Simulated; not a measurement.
The neptunium ion Np3+, 90 electrons, occupied as [Rn] 5f4. All-electron calculation, scalar-relativistic Kohn-Sham, r2SCAN, spin-polarised, spherical densities, finite nucleus; open shells are filled with parallel spins first (spin-orbit coupling, left out, can overturn this in heavy ions); meta-GGA in the generalised Kohn-Sham scheme; Fermi nuclear charge, rms radius 5.7436 fm. Program: a radial shooting solver on a logarithmic mesh with Libxc functionals.

Radial electron density D(r) = 4 pi r^2 rho(r):

```
   r/bohr * D(r) (the largest magnitude, 183, reaches the edge; | marks zero)
 0.001498 |           *
 0.001744 |             *
 0.002014 |               *
 0.002326 |                  *
 0.002708 |                     *
 0.003128 |                        *
 0.003612 |                           *
 0.004205 |                               *
 0.004856 |                                  *
 0.005608 |                                    *
 0.006529 |                                      *
  0.00754 |                                       *
 0.008708 |                                        *
  0.01014 |                                       *
  0.01171 |                                      *
  0.01352 |                                    *
  0.01574 |                                   *
  0.01818 |                                   *
  0.02099 |                                    *
  0.02444 |                                        *
  0.02823 |                                             *
   0.0326 |                                                  *
  0.03795 |                                                      *
  0.04383 |                                                      *
  0.05062 |                                                   *
  0.05892 |                                               *
  0.06805 |                                           *
  0.07859 |                                           *
  0.09149 |                                               *
   0.1057 |                                                   *
    0.122 |                                                    *
   0.1421 |                                               *
   0.1641 |                                       *
   0.1895 |                                 *
   0.2206 |                                *
   0.2547 |                                    *
   0.2942 |                                     *
   0.3425 |                                 *
   0.3955 |                         *
   0.4568 |                 *
   0.5318 |             *
   0.6142 |           *
   0.7093 |           *
   0.8257 |         *
   0.9536 |      *
    1.101 |    *
    1.282 |   *
    1.481 |  *
     1.71 | *
    1.991 | *
    2.299 |*
    2.655 *
    3.091 *
     3.57 *
    4.123 *
    4.799 *
    5.543 *
```

D(r) has 4 maxima, at r = 0.00837, 0.0418, 0.116, 0.287 bohr, and minima at 0.0169, 0.0737, 0.205 bohr, inside which lie 1.83, 10.84, 30.10 electrons.

The run behind this took 0.32 s of wall time on one thread (processor not recorded).
